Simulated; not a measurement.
# What each rung costs, and what it gives

Saddle point of CH$_{8}$N$_{2}$Si, closed shell (CH₆N₂Si ([CH3][Si]([NH])[NH2]) + H₂ → CH₆N₂Si ([CH2][Si]([NH2])[NH2]) + H₂; bonds formed: H2–H4, N6–H12; bonds broken: H2–H12, C3–H4), PBE0-D4/def2-TZVP structure:

Si1  (-0.187, 0.532, 0.098)
H2  (0.002, -2.268, -0.724)
C3  (1.145, -0.076, -0.905)
H4  (0.728, -1.310, -0.799)
N5  (-0.056, 1.574, 1.412)
N6  (-1.439, -0.509, -0.082)
H7  (2.172, 0.109, -0.595)
H8  (1.009, 0.094, -1.973)
H9  (-0.733, 1.629, 2.155)
H10  (0.673, 2.266, 1.479)
H11  (-2.348, -0.554, 0.344)
H12  (-0.967, -1.487, -0.411)
(Å)

Barriers are electronic and count from the start structure reached by relaxing down the imaginary mode.

Computed with an electronic-structure code (basis: as named in each row); correlated methods freeze the cores. B3LYP uses VWN-RPA correlation. Extrapolation: Hartree–Fock as exp(−7.88 √X), correlation as X^−2.97.

Times are rough, for one single point on 4 threads of a shared host (Arm Neoverse V1).

The estimate by CCSD(T) at an estimated basis limit (MP2 extrapolated from triple and quadruple zeta, plus CCSD(T) − MP2 in triple zeta) is 47.62 kcal/mol.

```csv
method,basis,time (s),barrier (kcal/mol),method less estimate
HF,STO-3G,under 1,78.40,30.77
PBE-D4,STO-3G,under 1,43.27,-4.35
SPW92,def2-SVP,under 1,20.87,-26.75
B3LYP-D4,6-31G,under 1,38.12,-9.50
PBE-D4,def2-SVP,under 1,31.72,-15.90
PBE0-D4,def2-SVP,under 1,36.02,-11.60
SPW92,def2-TZVPP,1,24.21,-23.41
PBE-D4,def2-TZVPP,2,35.19,-12.44
BLYP-D4,def2-TZVPP,2,39.61,-8.02
B3LYP-D4,def2-TZVPP,2,42.35,-5.27
BHLYP-D4,def2-TZVPP,2,47.26,-0.36
PBE0-D4,def2-TZVPP,2,39.07,-8.55
CAM-B3LYP-D4,def2-TZVPP,3,44.09,-3.54
r2SCAN-D4,def2-TZVPP,3,38.52,-9.10
wB97M-V,def2-SVP,3,41.35,-6.27
CCSD(T),def2-SVP,4,47.41,-0.21
r2SCAN0-D4,def2-TZVPP,4,41.31,-6.31
B2PLYP,def2-TZVPP,5,46.20,-1.43
PBE-QIDH,def2-TZVPP,5,44.55,-3.07
RPA on PBE,def2-TZVPP,6,48.75,1.13
wB97X-V,def2-TZVPP,6,46.61,-1.02
B97M-V,def2-TZVPP,7,39.17,-8.45
wB97M-V,def2-TZVPP,8,45.73,-1.89
MP2,def2-QZVPP,19,48.15,0.52
CCSD(T),def2-TZVPP,120,47.96,0.33
```

All methods are single points on the PBE0-D4 structures.

T1 diagnostic: at most 0.019.

Labels in which every atom is bracketed show which atoms are joined, not bond orders.
